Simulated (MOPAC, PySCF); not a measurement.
Mg3O3 cluster started as a six-membered ring, neutral singlet in the gas phase. The multiplicity was assumed; other spin states weren't computed. The geometry has D3h symmetry (within 0.05 Å) and had no frequency check at the DFT level, so a distortion to lower symmetry isn't ruled out.

Cartesian coordinates (Å):
```xyz
6

Mg     1.7104    -0.0009     0.0045
O      0.9747     1.6861     0.0032
Mg    -0.8544     1.4817    -0.0018
O     -1.9476     0.0011    -0.0052
Mg    -0.8560    -1.4807    -0.0028
O      0.9728    -1.6872     0.0020
```
Charge 0, multiplicity 1.

All levels are single points at this geometry (B3LYP-D3(BJ)/def2-SVP); Pople sets use spherical d functions. Orbital energies aren't observables, and empty levels follow the basis.

HF/3-21G in PySCF gives HOMO (eV) = -9.33.

Problem. Estimate the HOMO (eV) from each of these levels: CAM-B3LYP-D3(BJ)/def2-SVP in PySCF; PBE-D3(BJ)/def2-SVP in PySCF; PBE0-D3(BJ)/def2-SVP in PySCF; B3LYP/3-21G in PySCF; B3LYP/6-31G* in PySCF; B3LYP/LANL2DZ in PySCF; BP86/6-31G* in PySCF; SVWN5/6-31G* in PySCF; HF/6-31G* in PySCF; HF/STO-3G in PySCF; AM1 in MOPAC; PM6 in MOPAC.

Solution. 
```tsv
level	HOMO (eV)
CAM-B3LYP-D3(BJ)/def2-SVP in PySCF	-7.99
PBE-D3(BJ)/def2-SVP in PySCF	-5.15
PBE0-D3(BJ)/def2-SVP in PySCF	-6.52
B3LYP/3-21G in PySCF	-5.76
B3LYP/6-31G* in PySCF	-6.08
B3LYP/LANL2DZ in PySCF	-6.09
BP86/6-31G* in PySCF	-5.04
SVWN5/6-31G* in PySCF	-5.19
HF/6-31G* in PySCF	-9.82
HF/STO-3G in PySCF	-3.00
AM1 in MOPAC	-9.10
PM6 in MOPAC	-9.75
```
